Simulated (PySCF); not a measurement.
This PySCF input asks for the NMR shieldings of SMILES C[AsH][Al@H-]([CH3])[AsH3+], C2H11AlAs2; the geometry comes from GFN2-xTB.

```python
import basis_set_exchange as bse
import numpy as np
from pyscf import gto, dft
from pyscf.prop import nmr

atoms = """
C     2.592908    0.639086    0.405404
As    2.081192   -0.838504   -0.827991
Al    0.000816   -1.038595    0.416248
C    -1.653415   -2.004186   -0.130115
As   -1.147626    1.497776    0.251135
H     3.094516    1.441513   -0.133829
H     3.285444    0.248882    1.150973
H     1.727188    1.056834    0.937099
H     1.220505    0.060004   -1.733113
H     0.062015   -0.494635    1.915869
H    -2.176771   -1.487949   -0.951067
H    -1.485771   -3.029869   -0.481999
H    -2.373456   -2.073277    0.696729
H    -2.314316    1.029895    1.039652
H    -2.023830    2.419525   -0.546204
H    -0.896997    2.582444    1.247280
"""
names = dict.fromkeys(["C", "As", "Al", "H"], "pcSseg-1")
basis = {el: gto.basis.parse(bse.get_basis(n, elements=[el], fmt="nwchem")) for el, n in names.items()}
mol = gto.M(atom=atoms, basis=basis, charge=0, verbose=0)
mf = dft.RKS(mol, xc="PBE0")
mf.grids.level = 2
mf.grids.alignment = dft.numint.BLKSIZE   # the property module wants whole blocks of grid points
mf.conv_tol = 1e-9
mf.kernel()

calc = nmr.RKS(mf)   # GIAO
C = mf.mo_coeff
Co = C[:, mf.mo_occ > 0]
resp = mf.gen_response(singlet=True, hermi=2)
def vind(x):   # induced exchange potential for any number of trial vectors
    d = np.einsum("pi,xij,qj->xpq", C, 2 * x.reshape(-1, C.shape[1], Co.shape[1]), Co, optimize=True)
    return np.einsum("xpq,pi,qj->xij", resp(d - d.transpose(0, 2, 1)), C, Co, optimize=True).ravel()
mo1, _ = nmr.rhf.solve_mo1(calc, with_cphf=vind)
sigma = calc.kernel(mo1)
for i, s in enumerate(sigma):   # ppm
    print("%2d %-2s %9.2f" % (i, mol.atom_pure_symbol(i), np.trace(s) / 3))
```

Question: Give the expected output.

Answer: 
```
 0 C     184.14
 1 As   1915.54
 2 Al    323.80
 3 C     191.24
 4 As   1915.05
 5 H      30.52
 6 H      30.92
 7 H      30.17
 8 H      29.48
 9 H      26.32
10 H      31.55
11 H      31.57
12 H      31.47
13 H      29.07
14 H      28.77
15 H      28.58
```

These numbers come from an equivalent density-fitted implementation of the same equations, which agrees with the script to about 0.01 ppm for H and up to a few tenths of a ppm for heavy atoms, so last digits may differ.

Relativistic effects, spin–orbit coupling among them, are left out; they matter for As and for the light atoms bonded to it.

Size and cost of the density-fitted run: 195 basis functions, 63 s wall time on 1 thread of an Arm Neoverse N1, shared host; peak memory 0.83 GiB.
